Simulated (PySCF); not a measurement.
Isomers of C6H13PS.

All values: PBE0/pcSseg-1 (PySCF) at PBE0-D3(BJ)/def2-SVP geometries, gas phase, one conformer each.

(1) Rank by the lowest IAO charge on any atom, lowest value first.
A. `[CH3:1][S:2][CH2:3][PH:4][CH:5]1[CH2:6][CH2:7][CH2:8]1` with C1–S2–C3–P4 70°, S2–C3–P4–C5 73°, C3–P4–C5–C6 58°, P4–C5–C6–C7 141°, C5–C6–C7–C8 -18°, C6–C7–C8–C5 18°, P4–C5–C8–C7 -145°
B. `[CH2:1]=[CH:2][P@@:3]([CH3:4])(=[S:5])[CH:6]([CH3:7])[CH3:8]` with C1–C2–P3–C4 -126°, C2–P3–C6–C7 -64°
C. `[CH2:1]=[C:2]([CH3:3])[P:4]([CH3:5])[CH2:6][S:7][CH3:8]` with C1–C2–P4–C5 118°, C2–P4–C6–S7 176°, P4–C6–S7–C8 -171°

(2) Rank by HOMO–LUMO gap, highest first.
A. `[CH2:1]=[C:2]([CH3:3])[P:4]([CH3:5])[CH2:6][S:7][CH3:8]` with C1–C2–P4–C5 118°, C2–P4–C6–S7 176°, P4–C6–S7–C8 -171°
B. `[CH3:1][C@@H:2]1[CH2:3][CH2:4][CH2:5][CH2:6][P@H:7]1=[S:8]` with C1–C2–C3–C4 177°, C2–C3–C4–C5 63°, C3–C4–C5–C6 -61°, C4–C5–C6–P7 56°
C. `[CH2:1]=[CH:2][P@H:3](=[S:4])[C:5]([CH3:6])([CH3:7])[CH3:8]` with C1–C2–P3–S4 6°

(3) Rank by the highest Hirshfeld charge on any atom, highest value first.
A. `[CH2:1]=[CH:2][P@@:3]([CH3:4])(=[S:5])[CH:6]([CH3:7])[CH3:8]` with C1–C2–P3–C4 -126°, C2–P3–C6–C7 -64°
B. `[CH2:1]=[CH:2][P@H:3](=[S:4])[C:5]([CH3:6])([CH3:7])[CH3:8]` with C1–C2–P3–S4 6°
C. `[CH3:1][S:2][CH2:3][PH:4][CH:5]1[CH2:6][CH2:7][CH2:8]1` with C1–S2–C3–P4 70°, S2–C3–P4–C5 73°, C3–P4–C5–C6 58°, P4–C5–C6–C7 141°, C5–C6–C7–C8 -18°, C6–C7–C8–C5 18°, P4–C5–C8–C7 -145°
D. `[CH2:1]=[C:2]([CH3:3])[P:4]([CH3:5])[CH2:6][S:7][CH3:8]` with C1–C2–P4–C5 118°, C2–P4–C6–S7 176°, P4–C6–S7–C8 -171°

Answers

(1) B (-0.647 e), C (-0.604 e), A (-0.523 e).

(2) B (7.00 eV), A (6.33 eV), C (5.55 eV).

(3) A (+0.352 e), B (+0.319 e), D (+0.147 e), C (+0.100 e).

All values together:

```tsv
SMILES	μ (D)	HOMO (eV)	LUMO (eV)	lowest IAO charge (e)	highest IAO charge (e)	lowest Hirshfeld charge (e)	highest Hirshfeld charge (e)
C=C(C)P(C)CSC	2.33	-6.38	-0.05	-0.604 (C)	+0.518 (P)	-0.166 (C)	+0.147 (P)
C[C@@H]1CCCC[P@H]1=S	5.14	-6.37	0.63	-0.618 (S)	+0.946 (P)	-0.339 (S)	+0.315 (P)
CSCPC1CCC1	0.78	-6.30	0.64	-0.523 (C)	+0.324 (P)	-0.124 (C)	+0.100 (P)
C=C[P@H](=S)C(C)(C)C	4.45	-6.46	-0.91	-0.614 (S)	+0.933 (P)	-0.303 (S)	+0.319 (P)
C=C[P@@](C)(=S)C(C)C	4.51	-6.30	-0.73	-0.647 (C)	+1.090 (P)	-0.318 (S)	+0.352 (P)
```

Conformers: `[CH2:1]=[C:2]([CH3:3])[P:4]([CH3:5])[CH2:6][S:7][CH3:8]` with C1–C2–P4–C5 118°, C2–P4–C6–S7 176°, P4–C6–S7–C8 -171°; `[CH3:1][C@@H:2]1[CH2:3][CH2:4][CH2:5][CH2:6][P@H:7]1=[S:8]` with C1–C2–C3–C4 177°, C2–C3–C4–C5 63°, C3–C4–C5–C6 -61°, C4–C5–C6–P7 56°; `[CH3:1][S:2][CH2:3][PH:4][CH:5]1[CH2:6][CH2:7][CH2:8]1` with C1–S2–C3–P4 70°, S2–C3–P4–C5 73°, C3–P4–C5–C6 58°, P4–C5–C6–C7 141°, C5–C6–C7–C8 -18°, C6–C7–C8–C5 18°, P4–C5–C8–C7 -145°; `[CH2:1]=[CH:2][P@H:3](=[S:4])[C:5]([CH3:6])([CH3:7])[CH3:8]` with C1–C2–P3–S4 6°; `[CH2:1]=[CH:2][P@@:3]([CH3:4])(=[S:5])[CH:6]([CH3:7])[CH3:8]` with C1–C2–P3–C4 -126°, C2–P3–C6–C7 -64°.

Cost: 5 timed runs behind this (PBE0/pcSseg-1 NMR shielding; inputs of 21 atoms) needed 40 to 53 s of wall time each (median 41 s), on one thread of various Arm Neoverse and Intel Xeon processors. The hosts were shared with other jobs, which can slow a run.
